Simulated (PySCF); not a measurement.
Input and output

[Lu(C6H6)2]3+ (singlet in the valence; each metal's 4f electrons, 14 of them, lie in its core potential, out of spins and levels). PySCF 2.14.0, RKS wB97X, Lu lcecp-1-SVP with ECP60, C def2-SVP, H def2-SVP; non-relativistic Hamiltonian with scalar-relativistic core potentials where named; density fitting; no spin-orbit coupling. Purpose: level wB97X.

```python
mol = gto.M(atom='''
Lu    -0.49025    -0.21619     0.00013
C      1.44043     0.38252     1.79371
C      0.46132     1.40516     1.93952
C     -0.85826     1.07153     2.35103
C     -1.20171    -0.28456     2.61217
C     -0.22291    -1.30656     2.46482
C      1.09749    -0.97312     2.05331
H      2.47955     0.64681     1.52831
H      0.73811     2.46359     1.78315
H     -1.60783     1.87016     2.50574
H     -2.21670    -0.53843     2.97170
H     -0.47830    -2.35526     2.70747
H      1.86789    -1.76276     1.98185
C      1.44801    -0.32684    -1.87407
C      0.50361    -1.31553    -2.26322
C     -0.82908    -0.93793    -2.59001
C     -1.21553     0.42974    -2.52993
C     -0.26987     1.41970    -2.14189
C      1.06122     1.04204    -1.81505
H      2.49451    -0.61596    -1.66898
H      0.81424    -2.37334    -2.35118
H     -1.55228    -1.70226    -2.93171
H     -2.23952     0.72827    -2.82367
H     -0.55958     2.48682    -2.13744
H      1.80768     1.81724    -1.56576''',
    basis={'Lu': 'lcecp-1-SVP', 'C': 'def2-SVP', 'H': 'def2-SVP'},
    ecp={'Lu': 'lcecp-1-SVP'},
    charge=3, spin=0)
mf = dft.RKS(mol, xc='WB97X')
mf.grids.atom_grid = (75, 302)  # f atoms: unpruned, at least (60, 302)
mf = mf.density_fit()  # fitting sets: Lu AutoAux, C def2-universal-JKFIT, H def2-universal-JKFIT
mf.conv_tol = 1e-08; mf.max_cycle = 55
mf.kernel(dm0)  # dm0: converged density of the relaxed state
mf.nuc_grad_method().kernel()
```

Run from Python with OMP_NUM_THREADS=8; the lines above give its settings. Where DIIS fails, smearing, a level shift and second-order steps follow.
It took 55 s on 8 threads of Arm Neoverse V2 (shared host), from an already converged density.

(1) Where do the frontier levels lie, over both spins?

(2) What are the Mulliken charges and spins?

(3) What forces act on the atoms (eV/Å)?

The geometry was relaxed with PBE (Lu lcecp-1-SVP with ECP60, C def2-SVP, H def2-SVP).

An lcecp potential fixes the number of 4f electrons, so in runs with it no electron can move into or out of that shell.

Results:

(1) HOMO -23.18 eV, LUMO -13.65 eV. The 4f levels lie in the core potential and are missing.

(2) 
| atom | charge (e) | spin (e) |
| --- | --- | --- |
| Lu1 | 1.185 | 0.000 |
| C2 | -0.031 | 0.000 |
| C3 | -0.045 | 0.000 |
| C4 | -0.042 | 0.000 |
| C5 | -0.053 | 0.000 |
| C6 | -0.043 | 0.000 |
| C7 | -0.047 | 0.000 |
| H8 | 0.185 | 0.000 |
| H9 | 0.191 | 0.000 |
| H10 | 0.199 | 0.000 |
| H11 | 0.199 | 0.000 |
| H12 | 0.199 | 0.000 |
| H13 | 0.194 | 0.000 |
| C14 | -0.041 | 0.000 |
| C15 | -0.043 | 0.000 |
| C16 | -0.051 | 0.000 |
| C17 | -0.046 | 0.000 |
| C18 | -0.045 | 0.000 |
| C19 | -0.035 | 0.000 |
| H20 | 0.189 | 0.000 |
| H21 | 0.198 | 0.000 |
| H22 | 0.199 | 0.000 |
| H23 | 0.199 | 0.000 |
| H24 | 0.196 | 0.000 |
| H25 | 0.187 | 0.000 |

(3) 
```
Lu  -0.17 -0.08  0.00
C   -0.26 -0.06  0.12
C   -0.05 -0.26  0.08
C    0.19 -0.17 -0.01
C    0.25  0.06 -0.07
C    0.07  0.26 -0.03
C   -0.17  0.21  0.04
H   -0.24 -0.06  0.05
H   -0.06 -0.25  0.03
H    0.19 -0.19 -0.04
H    0.25  0.06 -0.09
H    0.07  0.26 -0.06
H   -0.18  0.19  0.01
C   -0.25  0.08 -0.10
C   -0.04  0.26  0.00
C    0.17  0.19  0.06
C    0.25 -0.08  0.05
C    0.10 -0.24 -0.02
C   -0.18 -0.19 -0.12
H   -0.24  0.07 -0.04
H   -0.07  0.26  0.03
H    0.18  0.19  0.08
H    0.26 -0.07  0.07
H    0.08 -0.25  0.00
H   -0.17 -0.18 -0.05
```
Forces carry noise of the integration grid, about 0.01 to 0.03 eV/Å.
